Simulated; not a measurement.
PBE against PBE0 for [W(O)F3]+. Each level is taken at its own relaxed geometries (where no basis is named, def2-TZVP with def2 ECPs; DFT functionals carry a dispersion term only where D3 is named).

The structure compared is the lowest at PBE0 among those that both levels reach and that pass the checks made (modes over 15 cm⁻¹, clear bonding, no singlet with degenerate open orbitals and, where defined, T1 under 0.022 for singlets or 0.03 for open shells and <S²> within 0.1 of the pure value). Its geometry at PBE:

```xyz
5

W     -0.0213    -0.0110     0.0251
O      1.0080     0.5183    -1.1862
F      1.0147    -0.9073     1.2061
F     -1.2388    -1.0770    -0.7828
F     -0.7626     1.4770     0.7377
```
Charge +1, spin multiplicity 1.

| quantity | PBE | r2SCAN | B3LYP (VWN5) | PBE0 |
|---|---|---|---|---|
| mean F–W bond of the singlet (Å) | 1.809 | 1.796 | 1.802 | … |
| mean O–W bond of the singlet (Å) | 1.675 | 1.663 | 1.663 | … |
| highest mode of the singlet (cm⁻¹) | 1073 | 1113 | 1117 | … |
| harmonic zero-point energy of the singlet (kcal/mol) | 6.50 | 6.72 | 6.69 | … |

Q: Estimate the withheld PBE0 values from the levels shown.

A: 
- mean F–W bond of the singlet (Å), PBE0: 1.789
- mean O–W bond of the singlet (Å), PBE0: 1.651
- highest mode of the singlet (cm⁻¹), PBE0: 1148
- harmonic zero-point energy of the singlet (kcal/mol), PBE0: 6.84

PBE − PBE0: mean F–W bond of the singlet (Å) +0.019; mean O–W bond of the singlet (Å) +0.025; highest mode of the singlet (cm⁻¹) -75; harmonic zero-point energy of the singlet (kcal/mol) -0.34.

From some starts the two end differently, for example:
- multiplicity 3: PBE gives same bonds, four-coordinate with largest angles of 135° and 127° (C1 minimum); PBE0 gives same bonds, four-coordinate with largest angles of 127° and 125° (Cs minimum, +89.0 kcal/mol above the structure compared).

Open shells are unrestricted. Singlets are unrestricted at PBE, r2SCAN, B3LYP (VWN5), PBE0. Only some starts were tried; other isomers or loose complexes may lie lower. Modes are matched by rank, not by symmetry. The multiplicity alone is fixed; the levels may sit in different spatial states. 

PBE0 is itself an approximate functional, so these are differences between two approximations. Differences are taken before rounding.
Like structures have the same bonds, angles within 12° and torsions within 30°; open shells and d-metal species must also agree within 0.045 Å and 12 % in the top mode, and such a diatomic may not be both longer by over 0.015 Å and stiffer by over 3 % at one level, to screen out the grossest mismatches of electronic state.
Spin–orbit coupling is left out, which matters for heavy atoms.
Bonds are judged by distance (1.2 times the sum of covalent radii, 1.32 for bridging hydrogen, 1.5 where pieces are held stiffly; atoms across a flat four-ring of two O, N, S or halogen bridges, and doubly bridged s-block atoms, are not joined).
